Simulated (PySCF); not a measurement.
GaF, SMILES [F][Ga] (connectivity only; charge and spin as stated), neutral, multiplicity 1. Heavy atoms are numbered as in [Ga:1][F:2].

Geometry: B3LYP-D3(BJ)/def2-TZVPD.

Level of theory: PySCF with HF/def2-TZVPD.

ESP charges are fitted to the potential on shells at 1.4 to 2.0 van der Waals radii. Atomic charges (e), one atom of each kind:

```
atom  ESP fit  meta-Löwdin    IAO
----  -------  -----------  -----
Ga1      0.33         0.63   0.65
F2      -0.33        -0.63  -0.65
```
